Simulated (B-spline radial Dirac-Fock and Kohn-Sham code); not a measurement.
## Electron momentum distribution of Mt⁸⁷⁺: Compton profiles

System: the Mt⁸⁷⁺ ion in the configuration [Ar] 3d4 (predicted ground configuration).

The run's input, task.json:

```json
{"items": [{
  "Z": 109,
  "q": 87,
  "cfg": [[1, 0, 2], [2, 0, 2], [2, 1, 6], [3, 0, 2], [3, 1, 6], [3, 2, 4]],
  "A": 277,
  "rrms": 6.0196,
  "do": ["scatter"],
  "s": [0.0, 0.05, 0.1, 0.15, 0.2, 0.25, 0.3, 0.35, 0.4, 0.45, 0.5, 0.6, 0.7, 0.8, 0.9, 1.0, 1.1, 1.2, 1.4, 1.6, 1.8, 2.0, 2.5, 3.0, 3.5, 4.0, 5.0, 6.0],
  "pz": [0, 0.1, 0.14, 0.18, 0.25, 0.33, 0.45, 0.61, 0.82, 1.1, 1.5, 2.0, 2.7, 3.7, 5.0, 6.7, 9.1, 12.0, 17.0, 22.0, 30.0],
  "hv_scatter": [2000, 5000, 8047.8, 20000, 50000, 200000, 500000, 1000000]
}]}
```

Launch: `python xray_run.py task.json out`

Level of theory: the impulse approximation on Dirac-Fock densities; a B-spline atomic structure program. pz is in atomic units of momentum; subshell profiles are per electron, for a selection of subshells; open shells are spread over both j values by their weights.

```csv
pz,J total,J 1s1/2,J 3s1/2,J 3d3/2,J 3d5/2
0,0.4415,0.00550,0.0423,0.0182,0.0190
1.1,0.4405,0.00550,0.0418,0.0182,0.0190
1.5,0.4396,0.00549,0.0415,0.0182,0.0190
2,0.4382,0.00549,0.0408,0.0182,0.0190
2.7,0.4354,0.00549,0.0396,0.0182,0.0190
3.7,0.4300,0.00548,0.0375,0.0182,0.0190
5,0.4204,0.00547,0.0339,0.0182,0.0190
6.7,0.4034,0.00546,0.0285,0.0182,0.0190
9.1,0.3717,0.00542,0.0206,0.0180,0.0188
12,0.3247,0.00537,0.0125,0.0175,0.0182
17,0.2402,0.00524,0.00511,0.0153,0.0156
22,0.1728,0.00508,0.00352,0.0117,0.0116
30,0.1074,0.00477,0.00328,0.00617,0.00570
```

J(0) = 0.4415. The 3p3/2 subshell gives the largest part, 26 %.

Mean momentum ⟨p⟩ by subshell (a.u.): 1s1/2 163, 2s1/2 57.9, 2p1/2 73.7, 2p3/2 51.1, 3s1/2 28.7, 3p1/2 33.8, 3p3/2 27.3, 3d3/2 32.3, 3d5/2 30.8.

Values without a named source are computed, but for edge energies of neutral atoms, which are taken from tables.
